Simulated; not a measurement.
Reactions of `O[SiH2]O[SiH2]F`.

Calculated with an electronic-structure code (gas phase, PBE0-D4/def2-TZVP geometries, no zero-point term in ΔE). CBS: MP2 limit from def2 TZ/QZ plus the TZ coupled-cluster correction, frozen cores. This one scheme is used for every species. No spin–orbit coupling; open shells (•) take unrestricted orbitals. One conformer a species, not always the lowest.

Question: Order these by ΔE at CCSD(T)/CBS, lowest first. (Best estimate.)
A. `O[SiH2]O[SiH2]F` → `O[SiH2]O` + `F[SiH]`
B. `O[SiH2]O[SiH2]F` → `[O][SiH2]O`• + `F[SiH2]`•
C. `O[SiH2]O[SiH2]F` + silanol → `O[SiH2][SiH2]F` + `O[SiH2]O`
D. `O[SiH2]O[SiH2]F` + `NC=O` → `O=CN[SiH2]O` + `O[SiH2]F`

Answer: D (+12.3 kcal/mol), C (+34.8 kcal/mol), A (+79.4 kcal/mol), B (+144.3 kcal/mol).

Largest T1 diagnostic: 0.019, for `[O][SiH2]O`•.

Wall-clock times of runs on species here: PBE0-D4/def2-TZVP vibrational analysis (8 runs), 3.7 s to 2 min each. They ran on 2 to 4 threads of AMD EPYC 9R45 or Arm Neoverse V1 (where recorded). Some shared hosts; development build.
